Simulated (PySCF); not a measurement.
C₃H₅, charge +3, singlet, at a GFN2-xTB geometry of the parent state (a state made from the parent by changing its charge); PySCF with HF/def2-SV(P).

Here is a job for PySCF.
```python
from pyscf import gto, scf

mol = gto.Mole()
mol.atom = '''
    C    -0.69578971    0.49112172   -0.86544132
    C     0.08060792   -0.42817460   -0.19409622
    C     0.62606567   -0.12076032    1.03333018
    H    -1.13234765    0.26451903   -1.83240391
    H    -0.89805254    1.47384322   -0.45108347
    H     0.26404721   -1.40257071   -0.63580060
    H     1.23943974   -0.83337271    1.57453633
    H     0.46160994    0.84446042    1.50199580
'''
mol.basis = 'def2-sv(p)'
mol.charge = 3
mol.verbose = 4
mol.build()

mf = scf.RHF(mol)
mf.kernel()
```

Question: Predict the main parts of the log of this PySCF run.

Answer: 
```
PySCF version 2.14.0

[INPUT] verbose = 4
[INPUT] num. atoms = 8
[INPUT] num. electrons = 20
[INPUT] charge = 3
[INPUT] spin (= nelec alpha-beta = 2S) = 0
[INPUT] symmetry False subgroup None
[INPUT] Mole.unit = angstrom
[INPUT] Symbol           X                Y                Z      unit          X                Y                Z       unit  Magmom
[INPUT]  1 C     -0.695789710000   0.491121720000  -0.865441320000 AA   -1.314851992191   0.928085544625  -1.635447071682 Bohr   0.0
[INPUT]  2 C      0.080607920000  -0.428174600000  -0.194096220000 AA    0.152326892271  -0.809132727495  -0.366788697613 Bohr   0.0
[INPUT]  3 C      0.626065670000  -0.120760320000   1.033330180000 AA    1.183092652292  -0.228203931515   1.952711036448 Bohr   0.0
[INPUT]  4 H     -1.132347650000   0.264519030000  -1.832403910000 AA   -2.139826936295   0.499868521436  -3.462741539482 Bohr   0.0
[INPUT]  5 H     -0.898052540000   1.473843220000  -0.451083470000 AA   -1.697073346070   2.785160036347  -0.852424217618 Bohr   0.0
[INPUT]  6 H      0.264047210000  -1.402570710000  -0.635800600000 AA    0.498976910856  -2.650474512237  -1.201489003834 Bohr   0.0
[INPUT]  7 H      1.239439740000  -0.833372710000   1.574536330000 AA    2.342201656502  -1.574846181587   2.975442436878 Bohr   0.0
[INPUT]  8 H      0.461609940000   0.844460420000   1.501995800000 AA    0.872316362977   1.595798916835   2.838360702247 Bohr   0.0

nuclear repulsion = 65.3355066149296
number of shells = 28
number of NR pGTOs = 92
number of NR cGTOs = 52
basis = def2-sv(p)
ecp = {}

******** <class 'pyscf.scf.hf.RHF'> ********
method = RHF
initial guess = minao
damping factor = 0
level_shift factor = 0
DIIS = <class 'pyscf.scf.diis.CDIIS'>
diis_start_cycle = 1
diis_space = 8
diis_damp = 0
SCF conv_tol = 1e-09
SCF conv_tol_grad = None
SCF max_cycles = 50
direct_scf = True
direct_scf_tol = 1e-13
Set gradient conv threshold to 3.16228e-05
Initial guess from minao.
init E= -116.689085640486
  HOMO = -0.394949201276124  LUMO = -0.338360255404222  gap/eV = 1.53986
cycle= 1 E= -114.138044612367  delta_E= 2.55  |g|= 1.01  |ddm|= 2.49
  HOMO = -1.48611758137717  LUMO = -1.1587280395036  gap/eV = 8.90872
cycle= 2 E= -114.484365646395  delta_E= -0.346  |g|= 0.227  |ddm|= 1.39
  HOMO = -1.36349312296248  LUMO = -0.934025756198166  gap/eV = 11.68640
cycle= 3 E= -114.498667242067  delta_E= -0.0143  |g|= 0.0338  |ddm|=  0.4
  HOMO = -1.36249370247412  LUMO = -0.933527843128733  gap/eV = 11.67276
cycle= 4 E= -114.499150168567  delta_E= -0.000483  |g|= 0.00327  |ddm|= 0.11
  HOMO = -1.36297069436999  LUMO = -0.933811936320648  gap/eV = 11.67800
cycle= 5 E= -114.499154209882  delta_E= -4.04e-06  |g|= 0.000575  |ddm|= 0.00564
  HOMO = -1.36302148845021  LUMO = -0.933953727999083  gap/eV = 11.67553
cycle= 6 E= -114.499154329367  delta_E= -1.19e-07  |g|= 0.000102  |ddm|= 0.000999
  HOMO = -1.36302850793077  LUMO = -0.93393484093469  gap/eV = 11.67623
cycle= 7 E= -114.499154333901  delta_E= -4.53e-09  |g|= 1.35e-05  |ddm|= 0.00025
  HOMO = -1.36302788171839  LUMO = -0.933934009502883  gap/eV = 11.67624
cycle= 8 E= -114.49915433399  delta_E= -8.82e-11  |g|= 2.33e-06  |ddm|= 3.32e-05
  HOMO = -1.36302775304561  LUMO = -0.933934081873027  gap/eV = 11.67623
Extra cycle  E= -114.499154333992  delta_E= -2.64e-12  |g|= 7.89e-07  |ddm|= 4.51e-06
converged SCF energy = -114.499154333992
```
